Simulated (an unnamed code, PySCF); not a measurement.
Al(H)2(Me)(AsH3) (CH₈AlAs), SMILES [AsH3].[CH3][AlH2] (of its parts, which are bonded in the computed structure), neutral, multiplicity 1. Atoms are numbered in the order given.

```xyz
11

Al    -0.9022     0.0506     1.3715
H     -0.5483    -1.1955     2.3132
H     -2.3232     0.0371     0.6329
C      0.0078     1.7772     1.6759
H     -0.4440     2.3009     2.5375
H     -0.0773     2.4614     0.8138
H      1.0802     1.6584     1.9088
As     0.4799    -0.7716    -0.6922
H      1.9677    -0.9662    -0.5591
H      0.4951     0.0552    -1.9512
H      0.1532    -2.0998    -1.3212
```
Charge 0, spin multiplicity 1.

The structure is a stationary point at ωB97X-D3(BJ)/def2-SVP. The structure was generated by enumeration; whether it is a known compound was not checked.

Two levels are set side by side: PBE-D3(BJ)/def2-SVP (unnamed code) and ωB97X-D3(BJ)/def2-SVP (PySCF). Each level has its own optimised geometry; the coordinates shown are those of the second. Frequencies come from the Hessian of PySCF at each geometry. Differences are taken from unrounded values.

| quantity | ωB97X-D3(BJ) |
|---|---|
| mean bond length (Å) | 1.563 |
| bond Al1–C4 (Å) | 1.975 |
| bond Al1–As8 (Å) | 2.616 |
| bond Al1–H2 (Å) | 1.602 |
| bond Al1–H3 (Å) | 1.602 |
| bond C4–H5 (Å) | 1.105 |
| bond C4–H6 (Å) | 1.104 |
| bond C4–H7 (Å) | 1.104 |
| bond As8–H9 (Å) | 1.506 |
| bond As8–H10 (Å) | 1.506 |
| bond As8–H11 (Å) | 1.505 |
| highest harmonic wavenumber (cm⁻¹) | 3142 |
| mean harmonic wavenumber (cm⁻¹) | 1208 |
| zero-point energy (kcal/mol) | 46.62 |

Problem. What does PBE-D3(BJ) give, and how far is it from ωB97X-D3(BJ)? (Estimate from the structure and the level; the computed values follow.)

Solution. 
| quantity | PBE-D3(BJ) | PBE-D3(BJ) minus ωB97X-D3(BJ) |
|---|---|---|
| mean bond length (Å) | 1.578 | 0.016 |
| bond Al1–C4 (Å) | 1.984 | 0.008 |
| bond Al1–As8 (Å) | 2.655 | 0.039 |
| bond Al1–H2 (Å) | 1.615 | 0.013 |
| bond Al1–H3 (Å) | 1.615 | 0.013 |
| bond C4–H5 (Å) | 1.112 | 0.007 |
| bond C4–H6 (Å) | 1.110 | 0.006 |
| bond C4–H7 (Å) | 1.110 | 0.006 |
| bond As8–H9 (Å) | 1.528 | 0.021 |
| bond As8–H10 (Å) | 1.528 | 0.021 |
| bond As8–H11 (Å) | 1.526 | 0.020 |
| highest harmonic wavenumber (cm⁻¹) | 3062 | -80 |
| mean harmonic wavenumber (cm⁻¹) | 1151 | -57 |
| zero-point energy (kcal/mol) | 44.42 | -2.20 |

Exact exchange shortens and stiffens bonds; PBE has none. Differences between two approximate levels are no errors against the true value.
